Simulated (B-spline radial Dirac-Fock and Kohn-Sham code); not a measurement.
Elastic electron scattering at 50 eV, Os to U

Method: relativistic (Dirac) partial waves in the static field of the Dirac-Fock atom with Furness-McCarthy exchange, without polarisation or absorption potentials. Computed with a radial finite-basis atomic code. Below a few hundred eV the neglected polarisation potential matters, most of all at small angles. σ_tr1 and σ_tr2 weight the cross section with 1 − P₁ and 1 − P₂ of cos θ; "backward" is the share scattered beyond 90°.

```
 Z  element  σ (a₀²)  σ_tr1 (a₀²)  σ_tr2 (a₀²)  backward (%)  dσ/dΩ at 90° (a₀²/sr)
76       Os     42.0         16.6         23.4            18                   1.22
77       Ir     39.5         17.3         23.0            20                   1.11
78       Pt     35.3         16.8         21.2            23                  0.936
79       Au     33.0         17.0         20.4            25                  0.830
80       Hg     32.4         18.4         20.9            28                  0.757
81       Tl     35.0         20.7         22.8            29                  0.735
82       Pb     35.4         22.9         23.8            33                  0.665
83       Bi     34.4         24.8         23.8            37                  0.558
84       Po     32.5         26.0         23.0            42                  0.429
85       At     30.0         26.5         21.4            47                  0.298
86       Rn     27.2         26.0         19.3            52                  0.186
87       Fr     40.9         25.7         18.6            34                  0.191
88       Ra     55.7         25.5         18.3            24                  0.199
89       Ac     62.0         24.6         17.4            21                  0.189
90       Th     65.8         23.4         17.0            18                  0.211
91       Pa     60.8         20.6         15.3            17                  0.167
92        U     60.0         18.8         14.7            16                  0.202
```
